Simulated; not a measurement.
`[BH2][GeH2][CH3]` + `[CH3][Al]([SiH3])[Cl]` → `[BH2][GeH2][SiH3]` + `[CH3][Al]([CH3])[Cl]`  (redistribution)

Computed with an electronic-structure code on PBE0-D4/def2-TZVP structures; ΔE is electronic, products minus reactants. CCSD(T)/CBS is the MP2 limit (def2-TZVPP, def2-QZVPP) plus CCSD(T) − MP2 in def2-TZVPP, frozen cores. DFT in def2-TZVPP. For Ge outer-core shells are correlated without core-valence functions, which leaves a few kJ/mol of doubt a bond. Scalar relativity is left out up to krypton.

`[BH2][GeH2][CH3]`:

```xyz
10

B     0.882    1.589    0.590
Ge   -0.599    0.185    0.319
C    -0.083   -1.368   -0.756
H     1.988    1.442    0.160
H     0.649    2.589    1.202
H    -1.827    0.866   -0.330
H    -1.071   -0.298    1.711
H     0.218   -1.052   -1.756
H    -0.914   -2.068   -0.849
H     0.757   -1.886   -0.291
```

`[CH3][Al]([SiH3])[Cl]`:

```xyz
10

C    -0.635   -1.335   -1.268
Al    0.437    0.149   -0.622
Si    0.272    1.125    1.619
Cl    1.857    1.004   -1.929
H    -1.701   -1.090   -1.219
H    -0.490   -2.219   -0.638
H    -0.393   -1.606   -2.298
H     1.222    2.250    1.832
H     0.541    0.089    2.659
H    -1.109    1.632    1.865
```

`[BH2][GeH2][SiH3]`:

Cartesian coordinates in Å:
```
B -1.909 -0.408 -0.330
Ge -0.318 -0.176 0.927
Si 1.539 0.409 -0.467
H -2.129 -1.464 -0.843
H -2.587 0.528 -0.628
H 0.079 -1.455 1.687
H -0.485 0.965 1.949
H 2.751 0.626 0.367
H 1.815 -0.681 -1.441
H 1.245 1.656 -1.221
```

`[CH3][Al]([CH3])[Cl]`:

```xyz
10

C     0.312    1.472    0.910
Al    0.444   -0.343    0.230
C    -0.715   -1.140   -1.110
Cl    1.976   -1.577    1.002
H     1.081    1.698    1.650
H     0.400    2.198    0.095
H    -0.666    1.641    1.372
H    -0.134   -1.475   -1.974
H    -1.483   -0.448   -1.465
H    -1.216   -2.027   -0.710
```

| level | ΔE (kJ/mol) |
| --- | --- |
| r2SCANh-D4 | -43.0 |
| ωB97M-V | -43.4 |

What does CCSD(T)/CBS give? (An estimate is asked.)

The program gave: -38.1 kJ/mol. The listed levels differ from it by -4.9, -5.3 kJ/mol.

Largest T1 diagnostic among the species: 0.013.

Leaving LDA and LC-ωPBE aside and taking each functional with its dispersion term where it has one, the values, not all of them listed here, spread over 7.7 kJ/mol, from r2SCAN-D4 to ωB97X-V. LDA lies −3.8 kJ/mol from PBE without D4. At CCSD(T), def2-SVP lies +4.4 kJ/mol from the extrapolated value and def2-TZVPP +3.7 kJ/mol. In def2-TZVPP, CCSD(T) changes the Hartree–Fock value by −3.4 kJ/mol (the triples alone add −0.7 kJ/mol) and MP2 changes it by −8.4 kJ/mol.

CCSD(T)/CBS has its own doubt, a few kJ/mol and more with outer-core shells, so smaller differences from it don't rank the levels.

Wall times of runs on species here (10 atoms): LC-wPBE/def2-TZVPP single point (2 runs), 2.1 to 3.9 s each; CCSD(T)/def2-SVP single point (4 runs), 1.6 to 5.5 s each; r2SCAN-D4/def2-TZVPP single point (4 runs), 2.5 to 7.5 s each; wB97M-V/def2-TZVPP single point (4 runs), 6.5 to 18 s each; MP2/def2-QZVPP single point (4 runs), 11 to 32 s each; PBE0-D4/def2-TZVP vibrational analysis (4 runs), 76 s to 3.2 min each. They ran on 2 threads of Intel Xeon 6975P-C or Intel Xeon Platinum 8259CL (where recorded). Some hosts were shared with other jobs. The program was a development build.
